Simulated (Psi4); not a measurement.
C4H12F2In2, singlet, at a GFN2-xTB geometry (such geometries of metal compounds can be far from the true shape) (all electrons, no relativity), with bond 18-17 at 1.6 times its length; TPSS/3-21G (Psi4).

The Psi4 input:
```
memory 2 GB

molecule mol {
0 1
In    1.790358    0.022370    0.004458
In   -1.791041   -0.022269   -0.004849
F    -0.021930    1.431875   -0.001116
C     2.172179    0.035975    2.198586
H     1.956269   -0.960250    2.574404
H     1.482509    0.760454    2.622489
H     3.200461    0.311951    2.413098
C     2.172284    0.019434   -2.189833
H     1.943029   -0.976018   -2.559827
H     3.204218    0.280286   -2.405978
H     1.492410    0.750527   -2.618288
F     0.021578   -1.432201    0.009201
C    -2.183980   -0.020452    2.187396
H    -3.201346   -0.335607    2.400537
H    -2.010964    0.988417    2.551611
H    -1.467554   -0.710681    2.624052
C    -2.156806   -0.035270   -2.201899
H    -1.036600   -1.182518   -2.873243
H    -1.947130    0.963687   -2.574164
H    -3.180658   -0.320608   -2.425507
}

set {
  basis 3-21g
  reference rks
  scf_type pk
  guess sadno
}

energy('tpss')
print_variables()
```

It wrote (shortened):

```
   => Loading Basis Set <=

    Name: 3-21G
    Role: ORBITAL
    Keyword: BASIS

         ---------------------------------------------------------
                                   SCF
               by Justin Turney, Rob Parrish, Andy Simmonett
                          and Daniel G. A. Smith
                              RKS Reference
         ---------------------------------------------------------

  ==> Geometry <==

    Molecular point group: c1
    Full point group: C1

    Geometry (in Angstrom), charge = 0, multiplicity = 1:

       Center              X                  Y                   Z               Mass
    ------------   -----------------  -----------------  -----------------  -----------------
         IN           1.789147252286     0.023687699885     0.005169380187   114.903878776000
         IN          -1.792251747714    -0.020951300115    -0.004137619813   114.903878776000
         F           -0.023140747714     1.433192699885    -0.000404619813    18.998403162730
         C            2.170968252286     0.037292699885     2.199297380187    12.000000000000
         H            1.955058252286    -0.958932300115     2.575115380187     1.007825032230
         H            1.481298252286     0.761771699885     2.623200380187     1.007825032230
         H            3.199250252286     0.313268699885     2.413809380187     1.007825032230
         C            2.171073252286     0.020751699885    -2.189121619813    12.000000000000
         H            1.941818252286    -0.974700300115    -2.559115619813     1.007825032230
         H            3.203007252286     0.281603699885    -2.405266619813     1.007825032230
         H            1.491199252286     0.751844699885    -2.617576619813     1.007825032230
         F            0.020367252286    -1.430883300115     0.009912380187    18.998403162730
         C           -2.185190747714    -0.019134300115     2.188107380187    12.000000000000
         H           -3.202556747714    -0.334289300115     2.401248380187     1.007825032230
         H           -2.012174747714     0.989734699885     2.552322380187     1.007825032230
         H           -1.468764747714    -0.709363300115     2.624763380187     1.007825032230
         C           -2.158016747714    -0.033952300115    -2.201187619813    12.000000000000
         H           -1.037810747714    -1.181200300115    -2.872531619813     1.007825032230
         H           -1.948340747714     0.965004699885    -2.573452619813     1.007825032230
         H           -3.181868747714    -0.319290300115    -2.424795619813     1.007825032230

  Running in c1 symmetry.

  Rotational constants: A =      0.04263  B =      0.01515  C =      0.01260 [cm^-1]
  Rotational constants: A =   1278.09512  B =    454.06149  C =    377.69045 [MHz]
  Nuclear repulsion = 1556.953187115855599

  Charge       = 0
  Multiplicity = 1
  Electrons    = 152
  Nalpha       = 76
  Nbeta        = 76

  ==> Algorithm <==

  SCF Algorithm Type is PK.
  DIIS enabled.
  MOM disabled.
  Fractional occupation disabled.
  Guess Type is SADNO.
  Energy threshold   = 1.00e-06
  Density threshold  = 1.00e-06
  Integral threshold = 1.00e-12

  ==> Primary Basis <==

  Basis Set: 3-21G
    Blend: 3-21G
    Number of shells: 80
    Number of basis functions: 144
    Number of Cartesian functions: 144
    Spherical Harmonics?: false
    Max angular momentum: 2

  ==> DFT Potential <==

   => LibXC <=

    Version 7.1.2
    S. Lehtola, C. Steigemann, M. J. T. Oliveira, and M. A. L. Marques,  SoftwareX 7, 1–5 (2018) (10.1016/j.softx.2017.11.002)

   => Composite Functional: TPSS <=

    TPSS Meta-GGA XC Functional

    J. Tao, et al., Phys. Rev. Lett., 91, 146401, 2003

    Deriv               =              1
    GGA                 =           TRUE
    Meta                =           TRUE

    Exchange Hybrid     =          FALSE
    MP2 Hybrid          =          FALSE

   => Exchange Functionals <=

    1.0000   XC_MGGA_X_TPSS

[...]
  Reciprocal condition number of the overlap matrix is 2.7505707902E-04.
    Using symmetric orthogonalization.

  ==> Pre-Iterations <==

  SCF Guess: Superposition of Atomic Densities' Natural Orbitals via on-the-fly atomic UHF (doi:10.1021/acs.jctc.8b01089).

   -------------------------------------------------------
    Irrep   Nso     Nmo     Nalpha   Nbeta   Ndocc  Nsocc
   -------------------------------------------------------
     A        144     144      76      76      76       0
   -------------------------------------------------------
    Total     144     144      76      76      76       0
   -------------------------------------------------------

  ==> Iterations <==

                        Total Energy        Delta E     RMS |[F,P]|

   @RKS iter   1: -11786.94522686656455   -1.17869e+04   1.91692e-01 ADIIS
   @RKS iter   2: -11787.12471901325625   -1.79492e-01   1.81247e-02 DIIS/ADIIS
   @RKS iter   3: -11777.77285169043535    9.35187e+00   2.44296e-02 DIIS/ADIIS
   @RKS iter   4: -11789.69166848962595   -1.19188e+01   9.23928e-03 DIIS/ADIIS
   @RKS iter   5: -11782.01570533019185    7.67596e+00   1.34220e-02 DIIS/ADIIS
   @RKS iter   6: -11791.97915305181596   -9.96345e+00   2.20929e-03 DIIS/ADIIS
   @RKS iter   7: -11791.99167012262660   -1.25171e-02   2.05916e-03 DIIS/ADIIS
   @RKS iter   8: -11792.04759639917393   -5.59263e-02   4.42979e-04 DIIS/ADIIS
   @RKS iter   9: -11792.04804235159099   -4.45952e-04   3.86738e-04 DIIS/ADIIS
   @RKS iter  10: -11792.04963589058025   -1.59354e-03   2.24691e-04 DIIS/ADIIS
   @RKS iter  11: -11792.05004053508856   -4.04645e-04   1.50930e-04 DIIS/ADIIS
   @RKS iter  12: -11792.05029316420951   -2.52629e-04   7.21149e-05 DIIS
   @RKS iter  13: -11792.05035634381784   -6.31796e-05   2.29042e-05 DIIS
   @RKS iter  14: -11792.05036199188362   -5.64807e-06   6.81937e-06 DIIS
   @RKS iter  15: -11792.05036253529215   -5.43409e-07   8.79638e-07 DIIS
  Energy and wave function converged.

  ==> Post-Iterations <==

   Electrons on quadrature grid:
      Ntotal   =  152.0000391829 ; deviation = 3.918e-05

    Orbital Energies [Eh]
    ---------------------

    Doubly Occupied:

[...]
      76A     -0.215497

    Virtual:

[...]
    Final Occupation by Irrep:
              A
    DOCC [    76 ]
    NA   [    76 ]
    NB   [    76 ]

  @RKS Final Energy: -11792.05036253529215

   => Energetics <=

    Nuclear Repulsion Energy =           1556.9531871158555987
    One-Electron Energy =              -19390.6755224306762102
    Two-Electron Energy =                6400.0337942476562603
    DFT Exchange-Correlation Energy =    -358.3618214681259246
    Empirical Dispersion Energy =           0.0000000000000000
    VV10 Nonlocal Energy =                  0.0000000000000000
    Total Energy =                     -11792.0503625352921517

Computation Completed

Properties will be evaluated at   0.000000,   0.000000,   0.000000 [a0]

Properties computed using the SCF density matrix

 Multipole Moments:

 ------------------------------------------------------------------------------------
     Multipole            Electronic (a.u.)      Nuclear  (a.u.)        Total (a.u.)
 ------------------------------------------------------------------------------------

 L = 1.  Multiply by 2.5417464519 to convert [e a0] to [Debye]
 Dipole X            :         -0.6050400            0.4460459           -0.1589940
 Dipole Y            :          0.5749578           -0.4345097            0.1404481
 Dipole Z            :          0.3960365           -0.2713273            0.1247092
 Magnitude           :                                                    0.2460836

 ------------------------------------------------------------------------------------

  Variable Map:
  ----------------------------------------------------------------------------
[...]
  Array Variable Map:
  ----------------------------------------------------------------------------
[...]
[...]
```
